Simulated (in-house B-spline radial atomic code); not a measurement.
Checks on a self-consistent run for Rn⁸⁺, [Kr] 4d10 4f14 5s2 5p5 5d10 8s1. Level of theory: Dirac-Hartree-Fock, average of configuration, Fermi nucleus of rms radius 5.6915 fm; calculated with a B-spline radial code for spherical atoms.

```
orbital       q       ε (Eh)     <1/r>         <r²>  small-component weight
  1s1/2       2  -3645.80162   109.171  0.000315305                 0.10894
  2s1/2       2   -673.41143   27.2414   0.00469389                 0.02537
  2p1/2       2   -646.95538   27.1505   0.00328649                 0.02544
  2p3/2       4   -545.71994   21.0724   0.00445731                0.022065
  3s1/2       2   -171.39826   9.97994    0.0303023               0.0086296
  3p1/2       2   -159.46427   9.87586    0.0274784               0.0085636
  3p3/2       4   -136.29901   8.28582     0.033674               0.0075915
  3d3/2       4   -117.14683   8.16851     0.025583               0.0074484
  3d5/2       6   -112.33822   7.82612    0.0272525               0.0071921
  4s1/2       2    -45.83829   4.24169     0.143249               0.0030117
  4p1/2       2    -40.54475   4.12787      0.14474               0.0029103
  4p3/2       4    -34.64125   3.60142     0.173036               0.0025659
  4d3/2       4    -26.08168   3.41315     0.175969               0.0023616
  4d5/2       6    -24.97157   3.29403     0.185491               0.0022677
  4f5/2       6    -13.72362   2.98285     0.190678               0.0019048
  4f7/2       8    -13.45789   2.93798     0.195859               0.0018664
  5s1/2       2    -12.69553   1.80271     0.663092              0.00085705
  5p1/2  1.6667    -10.75733   1.69968       0.7324              0.00078399
  5p3/2  3.3333     -9.49421    1.5204     0.866933              0.00068272
  5d3/2       4     -6.40099   1.30699      1.13106              0.00052443
  5d5/2       6     -6.21317   1.26558      1.19231                0.000499
  8s1/2       1     -1.54125  0.304607       21.745               6.167e-05
```

Electron-electron repulsion V_ee = 8219.8291 hartree.

Q: What total energy follows from the eigenvalues?

A: The eigenvalues count the repulsion twice, so E = Σqε - V_ee = -15359.638 - 8219.829 = -23579.467 hartree; the run printed -23579.467.

Q: Does the Dirac virial theorem hold?

A: For a point nucleus E = -2c²Σq·w, with w the small-component weight. Here Σq·w = 0.62744 and c = 137.0360, so the ratio E/(-2c²Σq·w) is 1.000607; the finite nucleus accounts for the departure from 1.

Q: What diamagnetic shielding (Lamb formula) and susceptibility (Langevin formula) do the radii give?

A: σ = (α²/3)Σq<1/r> = 694.495/(3·137.036²) = 12328 ppm, and χ = -0.79199×10⁻⁶·Σq<r²> = -35.8×10⁻⁶ cm³/mol with Σq<r²> = 45.206 bohr². Both are non-relativistic formulas without the paramagnetism of open shells; for so heavy an element the full relativistic shielding is larger by tens of per cent and can be twice as large.

Cost: the calculation behind this took 1.1 s (wall time) on one thread (processor not recorded).
